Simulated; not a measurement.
Nudged elastic band run: H₇NSSi₂

Input:

```yaml
crystal:
  periodic: [false, false, false]
  atoms:
    - { symbol: Si, position_ang: [-0.208152, 1.478631, -0.995665] }
    - { symbol: "N", position_ang: [-0.289534, 0.517259, 0.460296] }
    - { symbol: Si, position_ang: [0.62212, -0.891399, 0.90719] }
    - { symbol: S, position_ang: [-0.528656, -2.714777, 0.959699] }
    - { symbol: H, position_ang: [0.893864, 0.920449, -1.829718] }
    - { symbol: H, position_ang: [-1.488061, 1.428385, -1.770551] }
    - { symbol: H, position_ang: [0.073133, 2.917197, -0.697122] }
    - { symbol: H, position_ang: [-1.03928, 0.764336, 1.10723] }
    - { symbol: H, position_ang: [1.124752, -0.803692, 2.307616] }
    - { symbol: H, position_ang: [1.741773, -0.982078, -0.070433] }
    - { symbol: H, position_ang: [-0.836559, -2.691413, -0.357843] }
basis:
  gaussian: { orbitals: def2-SVP }
hamiltonian:
  xc: r2scan
  dispersion: d4
neb:
  order_check: false
  images: 7
  f_tol: 0.05
  max_iterations: 60
  final_atoms:
    - { symbol: Si, position_ang: [-0.3502015, 1.77768335, -1.04773985] }
    - { symbol: "N", position_ang: [-0.01646656, 0.90898694, 0.43181673] }
    - { symbol: Si, position_ang: [1.23250732, -0.31159454, 0.65268789] }
    - { symbol: S, position_ang: [-0.38984978, -2.64704559, 0.54507448] }
    - { symbol: H, position_ang: [0.68411485, 1.37055522, -2.04177358] }
    - { symbol: H, position_ang: [-1.7088981, 1.45790799, -1.59585625] }
    - { symbol: H, position_ang: [-0.30107799, 3.25991776, -0.84251907] }
    - { symbol: H, position_ang: [-0.6341562, 1.11938401, 1.2160769] }
    - { symbol: H, position_ang: [0.95146577, -0.55014607, 2.15032109] }
    - { symbol: H, position_ang: [0.55405575, -3.35172909, 1.20861268] }
    - { symbol: H, position_ang: [0.04390643, -3.09102197, -0.65600201] }
  initial_path:
    images:
      - { positions_ang: [[-0.208152, 1.478631, -0.995665], [-0.289534, 0.517259, 0.460296], [0.62212, -0.891399, 0.90719], [-0.528656, -2.714777, 0.959699], [0.893864, 0.920449, -1.829718], [-1.488061, 1.428385, -1.770551], [0.073133, 2.917197, -0.697122], [-1.03928, 0.764336, 1.10723], [1.124752, -0.803692, 2.307616], [1.741773, -0.982078, -0.070433], [-0.836559, -2.691413, -0.357843]] }
      - { positions_ang: [[-0.19589526, 1.4914313, -0.97752513], [-0.392746, 0.41135174, 0.27781313], [0.61903672, -0.84355579, 0.77068303], [-0.41845334, -2.64989672, 1.0291845], [0.86343793, 1.02695415, -1.88015544], [-1.47202725, 1.63159955, -1.69351771], [0.14786571, 2.79384766, -0.48466442], [-1.11127556, 0.64414738, 0.94710316], [1.16126382, -0.56883593, 2.09975922], [1.67432739, -1.24294451, 0.16375915], [-0.81013416, -2.75120083, -0.23174049]] }
      - { positions_ang: [[-0.18363852, 1.50423161, -0.95938527], [-0.49595799, 0.30544448, 0.09533025], [0.61595344, -0.79571259, 0.63417607], [-0.30825067, -2.58501645, 1.09866999], [0.83301187, 1.13345931, -1.93059287], [-1.4559935, 1.8348141, -1.61648442], [0.22259842, 2.67049833, -0.27220683], [-1.18327113, 0.52395876, 0.78697632], [1.19777564, -0.33397986, 1.89190244], [1.60688177, -1.50381103, 0.3979513], [-0.78370933, -2.81098866, -0.10563798]] }
      - { positions_ang: [[-0.17138179, 1.51703191, -0.9412454], [-0.59916999, 0.19953722, -0.08715262], [0.61287017, -0.74786938, 0.4976691], [-0.19804801, -2.52013617, 1.16815549], [0.8025858, 1.23996446, -1.98103031], [-1.43995975, 2.03802864, -1.53945113], [0.29733113, 2.54714899, -0.05974925], [-1.25526669, 0.40377015, 0.62684947], [1.23428746, -0.0991238, 1.68404566], [1.53943616, -1.76467754, 0.63214345], [-0.75728449, -2.87077649, 0.02046453]] }
      - { positions_ang: [[-0.15912505, 1.52983222, -0.92310553], [-0.70238198, 0.09362996, -0.26963549], [0.60978689, -0.70002618, 0.36116213], [-0.08784534, -2.45525589, 1.23764098], [0.77215973, 1.34646962, -2.03146775], [-1.423926, 2.24124319, -1.46241784], [0.37206384, 2.42379966, 0.15270834], [-1.32726226, 0.28358153, 0.46672263], [1.27079928, 0.13573227, 1.47618888], [1.47199054, -2.02554405, 0.8663356], [-0.73085966, -2.93056432, 0.14656704]] }
      - { positions_ang: [[-0.20689416, 1.591795, -0.95426411], [-0.53090313, 0.2974692, -0.09427244], [0.765467, -0.60291827, 0.43404357], [-0.16334645, -2.50320332, 1.06449936], [0.75014851, 1.35249102, -2.03404421], [-1.49516902, 2.04540939, -1.49577744], [0.20377838, 2.63282918, -0.09609852], [-1.15398574, 0.49253215, 0.6540612], [1.1909659, -0.03573731, 1.64472193], [1.24250684, -2.35709031, 0.95190487], [-0.53716813, -2.97067873, -0.05407522]] }
      - { positions_ang: [[-0.25466327, 1.65375778, -0.98542269], [-0.35942427, 0.50130845, 0.08109062], [0.9211471, -0.50581036, 0.50692501], [-0.23884756, -2.55115074, 0.89135773], [0.72813729, 1.35851242, -2.03662066], [-1.56641205, 1.84957559, -1.52913704], [0.03549292, 2.84185871, -0.34490537], [-0.98070923, 0.70148277, 0.84139976], [1.11113253, -0.2072069, 1.81325498], [1.01302315, -2.68863657, 1.03747414], [-0.34347661, -3.01079314, -0.25471749]] }
      - { positions_ang: [[-0.30243239, 1.71572057, -1.01658127], [-0.18794541, 0.70514769, 0.25645367], [1.07682721, -0.40870245, 0.57980645], [-0.31434867, -2.59909816, 0.7182161], [0.70612607, 1.36453382, -2.03919712], [-1.63765507, 1.65374179, -1.56249665], [-0.13279253, 3.05088823, -0.59371222], [-0.80743271, 0.91043339, 1.02873833], [1.03129915, -0.37867649, 1.98178804], [0.78353945, -3.02018283, 1.12304341], [-0.14978509, -3.05090756, -0.45535975]] }
      - { positions_ang: [[-0.3502015, 1.77768335, -1.04773985], [-0.01646656, 0.90898694, 0.43181673], [1.23250732, -0.31159454, 0.65268789], [-0.38984978, -2.64704559, 0.54507448], [0.68411485, 1.37055522, -2.04177358], [-1.7088981, 1.45790799, -1.59585625], [-0.30107799, 3.25991776, -0.84251907], [-0.6341562, 1.11938401, 1.2160769], [0.95146577, -0.55014607, 2.15032109], [0.55405575, -3.35172909, 1.20861268], [0.04390643, -3.09102197, -0.65600201]] }
```

Launched with:

```bash
$ dft run input.yaml --threads 2 --pin off --max-ram 3072MiB --backend cpu --events-out ev --progress --plain --runs-dir out
```

Output, in part (warnings, iteration lines, the closing report on the highest movable image, with atoms numbered from 0):

```
NEB end point (image 0): max|allowed force component| = 1.861e-2 eV/Å (the criterion of neb.relax_end_points is 1.000e-2)
NEB end point (image 8): max|allowed force component| = 1.425e-2 eV/Å (the criterion of neb.relax_end_points is 1.000e-2)
NEB iter   1: max|band force component| = 6.763e0 eV/Å  barrier→ = 4.9381 eV  barrier← = 2.7699 eV  Δτ_max = 0.2000 Å  (250 SCF iters)
NEB iter   2: max|band force component| = 3.279e0 eV/Å  barrier→ = 3.3334 eV  barrier← = 1.1652 eV  Δτ_max = 0.1990 Å  (230 SCF iters)
NEB iter   3: max|band force component| = 2.086e0 eV/Å  barrier→ = 2.8602 eV  barrier← = 0.6920 eV  Δτ_max = 0.1998 Å  (209 SCF iters)
NEB iter   4: max|band force component| = 9.877e-1 eV/Å  barrier→ = 2.7367 eV  barrier← = 0.5685 eV  Δτ_max = 0.2000 Å  (200 SCF iters)
NEB iter   5: max|band force component| = 9.233e-1 eV/Å  barrier→ = 2.7301 eV  barrier← = 0.5618 eV  Δτ_max = 0.1964 Å  (208 SCF iters)
NEB iter   6: max|band force component| = 8.662e-1 eV/Å  barrier→ = 2.6386 eV  barrier← = 0.4704 eV  Δτ_max = 0.2000 Å  (208 SCF iters)
NEB iter   7: max|band force component| = 7.947e-1 eV/Å  barrier→ = 2.5492 eV  barrier← = 0.3810 eV  Δτ_max = 0.1993 Å  (211 SCF iters)
NEB iter   8: max|band force component| = 4.644e-1 eV/Å  barrier→ = 2.4638 eV  barrier← = 0.2956 eV  CI = image 5  Δτ_max = 0.1994 Å  (201 SCF iters)
NEB iter   9: max|band force component| = 4.537e-1 eV/Å  barrier→ = 2.4870 eV  barrier← = 0.3188 eV  CI = image 5  Δτ_max = 0.1992 Å  (203 SCF iters)
NEB iter  10: max|band force component| = 4.084e-1 eV/Å  barrier→ = 2.4844 eV  barrier← = 0.3162 eV  CI = image 5  Δτ_max = 0.1988 Å  (201 SCF iters)
NEB iter  11: max|band force component| = 4.541e-1 eV/Å  barrier→ = 2.4752 eV  barrier← = 0.3069 eV  CI = image 5  Δτ_max = 0.1982 Å  (203 SCF iters)
NEB iter  12: max|band force component| = 5.301e-1 eV/Å  barrier→ = 2.5003 eV  barrier← = 0.3321 eV  CI = image 5  Δτ_max = 0.1990 Å  (201 SCF iters)
NEB iter  13: max|band force component| = 4.044e-1 eV/Å  barrier→ = 2.5249 eV  barrier← = 0.3566 eV  CI = image 5  Δτ_max = 0.1980 Å  (205 SCF iters)
NEB iter  14: max|band force component| = 4.177e-1 eV/Å  barrier→ = 2.5424 eV  barrier← = 0.3742 eV  CI = image 5  Δτ_max = 0.0821 Å  (201 SCF iters)
NEB iter  15: max|band force component| = 2.734e-1 eV/Å  barrier→ = 2.5242 eV  barrier← = 0.3560 eV  CI = image 5  Δτ_max = 0.1007 Å  (203 SCF iters)
NEB iter  16: max|band force component| = 1.477e-1 eV/Å  barrier→ = 2.5201 eV  barrier← = 0.3519 eV  CI = image 5  Δτ_max = 0.0999 Å  (202 SCF iters)
NEB iter  17: max|band force component| = 8.410e-2 eV/Å  barrier→ = 2.5143 eV  barrier← = 0.3461 eV  CI = image 5  Δτ_max = 0.0767 Å  (205 SCF iters)
NEB iter  18: max|band force component| = 7.233e-2 eV/Å  barrier→ = 2.5124 eV  barrier← = 0.3442 eV  CI = image 5  Δτ_max = 0.0611 Å  (206 SCF iters)
NEB iter  19: max|band force component| = 5.604e-2 eV/Å  barrier→ = 2.5117 eV  barrier← = 0.3435 eV  CI = image 5  Δτ_max = 0.0348 Å  (201 SCF iters)
NEB iter  20: max|band force component| = 4.685e-2 eV/Å  barrier→ = 2.5114 eV  barrier← = 0.3432 eV  CI = image 5  Δτ_max = 0.0305 Å  (205 SCF iters)
NEB iter  21: max|band force component| = 1.594e-1 eV/Å  barrier→ = 2.5114 eV  barrier← = 0.3432 eV  CI = image 5  Δτ_max = 0.0347 Å  (31 SCF iters)
NEB iter  22: max|band force component| = 6.550e-2 eV/Å  barrier→ = 2.5110 eV  barrier← = 0.3428 eV  CI = image 5  Δτ_max = 0.0212 Å  (209 SCF iters)
NEB iter  23: max|band force component| = 5.667e-2 eV/Å  barrier→ = 2.5109 eV  barrier← = 0.3427 eV  CI = image 5  Δτ_max = 0.0150 Å  (192 SCF iters)
NEB iter  24: max|band force component| = 2.742e-2 eV/Å  barrier→ = 2.5107 eV  barrier← = 0.3425 eV  CI = image 5  Δτ_max = 0.0000 Å  (390 SCF iters)
Total energy: -28181.54305197 eV, -1035.6526050240 hartree
Atom 0 at    -0.299448     1.485146    -1.055853 Å, force     0.000495    -0.000315    -0.000351 eV/Å
Atom 1 at    -0.065344     0.747137     0.517299 Å, force    -0.005849     0.008194    -0.010667 eV/Å
Atom 2 at     1.065419    -0.502135     0.928365 Å, force    -0.001657     0.001954     0.011596 eV/Å
Atom 3 at    -0.248319    -2.787691     0.751063 Å, force    -0.007783    -0.001276     0.003210 eV/Å
Atom 4 at     0.758475     0.929628    -1.946242 Å, force     0.001173     0.001172     0.000614 eV/Å
Atom 5 at    -1.647493     1.167205    -1.619728 Å, force     0.000720    -0.001382    -0.001770 eV/Å
Atom 6 at    -0.177642     2.971978    -0.978060 Å, force    -0.001843    -0.000556     0.000814 eV/Å
Atom 7 at    -0.718446     1.029111     1.250161 Å, force     0.005335    -0.005149     0.005221 eV/Å
Atom 8 at     1.001907    -0.638323     2.423339 Å, force     0.001551    -0.000361    -0.001520 eV/Å
Atom 9 at     1.115763    -1.981325     0.228031 Å, force     0.008698    -0.002998    -0.008300 eV/Å
Atom 10 at    -0.719473    -2.477831    -0.477674 Å, force    -0.000840     0.000719     0.001153 eV/Å
Dipole moment:    -0.156935     0.366605    -0.072855 e Å
```

It converged. The band force fell under the threshold earlier too, but the program's further tests of the path sent the band on. Neighbouring images differ by up to 1.3 eV, so the band resolves the path poorly. The order of the stationary point at the top wasn't checked. The orbitals stay closed-shell, which can raise the energy where a bond breaks towards radicals; this wasn't checked here.

Final band (atoms are numbered from 1 in the order of the input):

```
image  path coordinate (Å)  energy (kcal/mol)  Si3–H10 (Å)  S4–H10 (Å)
    0                 0.00                0.0         1.49        3.04
    1                 0.56                0.0         1.49        3.04
    2                 1.12                0.0         1.49        3.02
    3                 1.69                4.1         1.48        2.73
    4                 2.25               34.5         1.47        2.17
    5                 2.81               57.9         1.64        1.67
    6                 3.86               51.5         2.82        1.35
    7                 4.91               50.3         3.19        1.35
    8                 5.96               50.0         3.16        1.35
```

The run took 4.3 min on 2 threads of Intel(R) Xeon(R) 6975P-C (Granite Rapids), on a shared host, peak memory 0.19 GiB.
